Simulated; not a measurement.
Candidate structures and what became of them. Cl2Cu2. Multiplicity 1 throughout.

Method: PBE0-D3(BJ)/def2-TZVP, restricted as run.

|  | start | first stationary point | final structure | point group | ΔE (kcal/mol) |
|---|---|---|---|---|---|
| A | linear chain, atoms in the order Cu-Cl-Cu-Cl | saddle of order 2 (C∞v; mode on Cl) | planar, 4 bonds (2 Cl with 2 neighbours, 2 Cu with 2 neighbours) | D2h | 0.0 |
| B | butterfly, atoms in the order Cu-Cl-Cu-Cl | minimum | planar, 4 bonds (2 Cl with 2 neighbours, 2 Cu with 2 neighbours) | D2h | 0.0 |
| C | rhombus, atoms in the order Cu-Cl-Cu-Cl | minimum | network as at the start; planar, 4 bonds (2 Cl with 2 neighbours, 2 Cu with 2 neighbours) | D2h | 0.0 |
| D | planar ring, atoms in the order Cu-Cl-Cu-Cl | minimum | network as at the start; planar, 4 bonds (2 Cl with 2 neighbours, 2 Cu with 2 neighbours) | D2h | 0.0 |
| E | zigzag chain, atoms in the order Cu-Cl-Cu-Cl | minimum | planar, 4 bonds (2 Cl with 2 neighbours, 2 Cu with 2 neighbours) | D2h | 0.0 |

A symmetric start tends to keep its symmetry and may stop on a saddle point; such points were followed down their imaginary modes. ΔE is the electronic energy of the final structure above the lowest one found. Bonds are judged by distance (1.2 times the sum of covalent radii, 1.32 for bridging hydrogen, 1.5 where pieces are held stiffly; atoms across a flat four-ring of two O, N, S or halogen bridges, and doubly bridged s-block atoms, are not joined). These are local relaxations, not a global search.
